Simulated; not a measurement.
Q: Coulomb parameter of the 5d shell of the gold ion Au2+ in the model configuration [Xe] 4f14 5d8 6s1, as a second difference U = [E(n + 0.5) + E(n - 0.5) - 2 E(n)] / (0.5)^2 with all orbitals relaxed. "Bare": the charge of the atom changes with n. "Screened": the 6s shell takes up the change at fixed total charge, which measures U(5d,5d) + U(6s,6s) - 2 U(5d,6s). Method: scalar-relativistic Kohn-Sham, SCAN, spin-unpolarised, spherical densities, finite nucleus; meta-GGA in the generalised Kohn-Sham scheme; Fermi nuclear charge, rms radius 5.4371 fm; computed with a radial shooting solver on a logarithmic mesh with Libxc functionals. Estimate both.

A: U(bare) = 13.011 eV, U(screened by 6s) = 0.835 eV, against the Slater integral F0(5d,5d) = 16.859 eV with frozen orbitals.

Cost: 5 timed runs behind this took 0.18 s of wall time each, on one thread (processor not recorded).
